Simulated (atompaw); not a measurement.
## Cutoff test, F, PAW (atompaw)

* Element: F (Z = 9)
* Generator: atompaw 4.2.0.5
* Type: PAW
* Functional: PBEsol
* Relativity: scalar-relativistic
* Frozen core: [He]
* Valence charge: 7
* Reference configuration: 2s2 2p5
* Partial waves: 2s (bound): rc 2.10 bohr; 2s channel at -0.8 Ry: rc 2.10 bohr; 2p (bound): rc 2.10 bohr; 2p channel at 0.05 Ry: rc 2.10 bohr; 3d channel at 0.45 Ry: rc 2.10 bohr; 3d channel at 2.75 Ry: rc 2.10 bohr
* Local potential: troulliermartins scheme with l = 3 at 0 Ry, radius 2.05 bohr
* Core correction: smooth core density matched at 1.35 bohr
* Augmentation charge: sinc compensation charge, radius 1.90 bohr; PAW radius 2.10 bohr; waves and projectors: custom polynom2 7 10 vanderbiltortho

The pseudo-atom Hamiltonian at the reference potential is diagonalised in spherical Bessel functions j_l(qr) that vanish at 20 bohr, with q² up to the cutoff. All-electron valence levels (Ry): 2s -2.1844, 2p -0.8123.

**Question.** How do the lowest levels (Ry) of each channel move with the cutoff, and are there ghosts?

**Answer.**

```json
{"cutoff (Ry)": "8", "s #1": "-2.1791", "s #2": "-0.0055", "p #1": "-0.6785", "p #2": "0.0431", "d #1": "0.0804", "d #2": "0.1930", "f #1": "0.1210", "Σ f·Δε (mRy)": "679.7"}
{"cutoff (Ry)": "10", "s #1": "-2.1835", "s #2": "-0.0057", "p #1": "-0.7610", "p #2": "0.0427", "d #1": "0.0804", "d #2": "0.1930", "f #1": "0.1210", "Σ f·Δε (mRy)": "258.3"}
{"cutoff (Ry)": "12", "s #1": "-2.1840", "s #2": "-0.0057", "p #1": "-0.7952", "p #2": "0.0426", "d #1": "0.0804", "d #2": "0.1930", "f #1": "0.1210", "Σ f·Δε (mRy)": "86.5"}
{"cutoff (Ry)": "15", "s #1": "-2.1840", "s #2": "-0.0057", "p #1": "-0.8099", "p #2": "0.0425", "d #1": "0.0804", "d #2": "0.1930", "f #1": "0.1210", "Σ f·Δε (mRy)": "12.7"}
{"cutoff (Ry)": "18", "s #1": "-2.1843", "s #2": "-0.0057", "p #1": "-0.8118", "p #2": "0.0425", "d #1": "0.0804", "d #2": "0.1930", "f #1": "0.1210", "Σ f·Δε (mRy)": "2.6"}
{"cutoff (Ry)": "21", "s #1": "-2.1844", "s #2": "-0.0057", "p #1": "-0.8122", "p #2": "0.0425", "d #1": "0.0804", "d #2": "0.1930", "f #1": "0.1210", "Σ f·Δε (mRy)": "0.4"}
{"cutoff (Ry)": "25", "s #1": "-2.1844", "s #2": "-0.0057", "p #1": "-0.8123", "p #2": "0.0425", "d #1": "0.0804", "d #2": "0.1930", "f #1": "0.1210", "Σ f·Δε (mRy)": "0.2"}
{"cutoff (Ry)": "30", "s #1": "-2.1844", "s #2": "-0.0057", "p #1": "-0.8123", "p #2": "0.0425", "d #1": "0.0804", "d #2": "0.1930", "f #1": "0.1210", "Σ f·Δε (mRy)": "0.2"}
{"cutoff (Ry)": "400", "s #1": "-2.1844", "s #2": "-0.0057", "p #1": "-0.8123", "p #2": "0.0425", "d #1": "0.0804", "d #2": "0.1930", "f #1": "0.1210", "Σ f·Δε (mRy)": "0.0"}
```

Result: no extra level below or beside the all-electron valence levels (s, p, d, f tested); 10 mRy is reached at 18 Ry and 1 mRy at 21 Ry.

Cost: the atompaw run behind this needed 1.8 s (wall time) on one thread (processor not recorded).
